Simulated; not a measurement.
Values are calculated unless marked as measured or tabulated.
Cd2+, configuration [Kr] 4d10. Code: a radial shooting solver on a logarithmic mesh with Libxc functionals. Model: scalar-relativistic Kohn-Sham, LDA (Slater exchange, Perdew-Wang correlation), spin-polarised, spherical densities, point nucleus.

Normalised radial functions P(r) = r R(r), r in bohr:

```
   r/bohr * 4d (the largest magnitude, 0.952, reaches the edge; | marks zero)
 0.002443                             *
 0.002821                             *
 0.003258                             *
 0.003732                             *
  0.00431                             *
 0.004978                             *
 0.005703                             *
 0.006587                             *
 0.007607                             *
 0.008715                             *
  0.01006                             *
  0.01162                             *
  0.01342                             *
  0.01538                             *
  0.01776                             *
  0.02051                             *
   0.0235                             *
  0.02714                             *
  0.03134                             |*
  0.03591                             |*
  0.04147                             |*
   0.0479                             | *
  0.05531                             | *
  0.06337                             |  *
  0.07319                             |   *
  0.08452                             |    *
  0.09684                             |      *
   0.1118                             |       *
   0.1292                             |         *
    0.148                             |           *
   0.1709                             |            *
   0.1974                             |             *
   0.2279                             |             *
   0.2611                             |            *
   0.3016                             |         *
   0.3483                             |     *
    0.399                             | *
   0.4608                         *   |
   0.5322                  *          |
   0.6097            *                |
   0.7042       *                     |
   0.8132    *                        |
   0.9392  *                          |
    1.076  *                          |
    1.243    *                        |
    1.435       *                     |
    1.644           *                 |
    1.899               *             |
    2.193                  *          |
    2.512                     *       |
    2.902                        *    |
    3.351                          *  |
     3.87                           * |
    4.434                            *|
    5.121                             *
    5.914                             *
    6.775                             *
    7.825                             *
```

4d: eigenvalue -30.710 eV, 1 radial node at r = 0.415 bohr, <r> = 1.25 bohr, 90 % of the charge inside 1.98 bohr.

Timing: the calculation behind this took 0.22 s of wall time on one thread of AMD EPYC 7R43. The host was shared with other jobs, which can slow a run.
